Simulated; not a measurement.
Reactions of CH7ClOSSi2 (`CO[SiH2]S[SiH2]Cl`).

Gas-phase electronic energies from the program, PBE0-D4/def2-TZVP geometries. CCSD(T)/CBS adds triple-zeta CCSD(T) − MP2 to the extrapolated MP2 energy (def2 sets, frozen cores). This one scheme is used for every species. DFT in def2-TZVPP. For Ge, Se outer-core shells are correlated without core-valence functions, which leaves a few kJ/mol of doubt a bond. Scalar relativity is left out up to krypton. One conformer a species, not always the lowest.

```csv
reaction,PBE-D4 (kcal/mol),MP2/CBS(def2) (kcal/mol),B2PLYP (kcal/mol),ωB97X-V (kcal/mol)
`CO[SiH2]S[SiH2]Cl` + `N=C[SeH]` → `N=C([SeH])[SiH2]Cl` + `CO[SiH2]S`,16.0,17.1,15.4,16.8
`CO[SiH2]S[SiH2]Cl` + `C[SiH](N)Cl` → `C[SiH](Cl)N[SiH2]Cl` + `CO[SiH2]S`,2.6,1.3,-0.5,0.3
`CO[SiH2]S[SiH2]Cl` + `BC[SiH3]` → `BC[SiH2]Cl` + `CO[SiH2]S[SiH3]`,0.0,-0.4,-0.9,-0.5
`CO[SiH2]S[SiH2]Cl` + PH₃ → `CO[SiH2]P` + `S[SiH2]Cl`,11.2,14.0,11.6,12.5
`CO[SiH2]S[SiH2]Cl` + CH₃OH → `CO[SiH2]Cl` + `CO[SiH2]S`,-5.3,-7.2,-10.7,-8.7
`CO[SiH2]S[SiH2]Cl` + `[SH][GeH3]` → `CO[SiH2][S][GeH3]` + `S[SiH2]Cl`,0.3,0.0,-0.5,0.1
`CO[SiH2]S[SiH2]Cl` + `C=COCO` → `C=COCOC` + `O[SiH2]S[SiH2]Cl`,-4.8,-5.0,-5.3,-4.9
`CO[SiH2]S[SiH2]Cl` + CH₃OH → `CO[SiH2]OC` + `S[SiH2]Cl`,-6.7,-8.3,-11.8,-9.8
```

(1) Give the CCSD(T)/CBS values in the same order. (An estimate is asked.)

Largest T1 diagnostic: 0.013, for PH₃.

Answers

(1) The calculation gave: 16.0, 0.3, -0.6, 12.7, -8.2, -0.1, -5.0, -9.4 kcal/mol.

Wall-clock times of runs on species here (4 to 14 atoms): PBE-D4/def2-TZVPP single point (20 runs), 0.7 to 10 s each on 2 to 4 threads, plus one NVIDIA H100 GPU for 4 of the runs; PBE0-D4/def2-TZVP vibrational analysis (12 runs), 8.5 s to 3.7 min each on 2 to 4 threads, plus one NVIDIA H100 GPU for 2 of the runs. They ran on various AMD EPYC, Arm Neoverse and Intel Xeon processors (where recorded). Some hosts and some GPUs were shared, and the program was a development build.
